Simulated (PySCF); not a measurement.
## Static response to an electric field

Compound: C5H8B2F2.
SMILES with atom numbers: `[BH2:1][C@:2]12[CH2:3][C@:4]([B:5]([F:6])[F:7])([CH2:8]1)[CH2:9]2` (hydrogens: H10, H11 on B1; H12, H13 on C3; H14, H15 on C8; H16, H17 on C9)

Geometry (GFN2-xTB, Å), atoms numbered from 1 in this order:
```
atom  x, y, z in Å
B1    -1.618    3.212    0.032
C2    -1.148    1.739   -0.110
C3    -1.073    0.809   -1.345
C4    -0.552   -0.073   -0.189
B5    -0.059   -1.557   -0.229
F6     0.363   -2.203    0.841
F7    -0.025   -2.282   -1.331
C8    -1.714    0.510    0.656
C9     0.248    1.172    0.277
H10   -1.584    3.717    1.086
H11   -2.001    3.812   -0.895
H12   -0.353    1.073   -2.116
H13   -2.019    0.510   -1.791
H14   -1.588    0.499    1.736
H15   -2.717    0.192    0.377
H16    0.525    1.212    1.328
H17    1.078    1.474   -0.358
```

Level: B3LYP/def2-SVPD (PySCF), static field, nuclei fixed, core orbitals frozen in the response. The polarisability tensor in these axes (au):

```
x   72.92 -6.75  0.86
y   -6.75 91.18  1.22
z    0.86  1.22 77.07
```

Question: Give the principal values, the mean and the anisotropy Δα = √{½[(α1 − α2)² + (α2 − α3)² + (α1 − α3)²]}.

Answer: Principal values 70.48, 77.24 and 93.45 au; mean 80.39 au = 11.91 Å³ = 13.25 × 10⁻⁴⁰ C²·m²/J; Δα = 20.45 au (25 % of the mean).

Question: What is the dipole moment, and where does it point?

Answer: (-0.42, 1.32, 0.14) D, 1.40 D in size, pointing from the negative to the positive side. Measured along this direction, the outermost atoms are F7 at the negative end and H11 and H10 at the positive end.

Question: What depolarisation ratio follows for Rayleigh scattering of linearly polarised light, taking the static tensor?

Answer: ρ = 3Δα²/(45ᾱ² + 4Δα²) = 1254.2/(290803 + 1672.2) = 0.00429.

Question: Find the Langevin capture rate constant for O2+ (31.990 u) meeting this molecule (128.078 u), k = 2.342 × 10⁻⁹ cm³/s × √(α in Å³ / reduced mass in u).

Answer: The reduced mass is 25.60 u, so k = 1.60 × 10⁻⁹ cm³/s. The formula leaves out the permanent dipole, which adds to the capture rate.

Question: Molar refractivity from α?

Answer: Lorentz–Lorenz: R = (4π/3)N_A α = 2.5225 cm³/(mol·Å³) × 11.91 Å³ = 30.0 cm³/mol, in the limit of long wavelengths.

Question: Refractivity n − 1 of an ideal gas of it at 500 K and 1 atm, from the electronic α?

Answer: N = p/kT = 1.4678 × 10¹⁹ cm⁻³, so n − 1 = 2π × N × 11.91 × 10⁻²⁴ cm³ = 1099 × 10⁻⁶ at long wavelengths, for an ideal gas.

The structure is a single GFN2-xTB conformer in the gas phase; no vibrational or solvent corrections.

These values come from a run that also computed excited states. Time: 3.3 min wall, 2.6 min CPU; peak memory 0.98 GiB. Hardware: one thread of an Intel Xeon at 2.50 GHz (shared host).
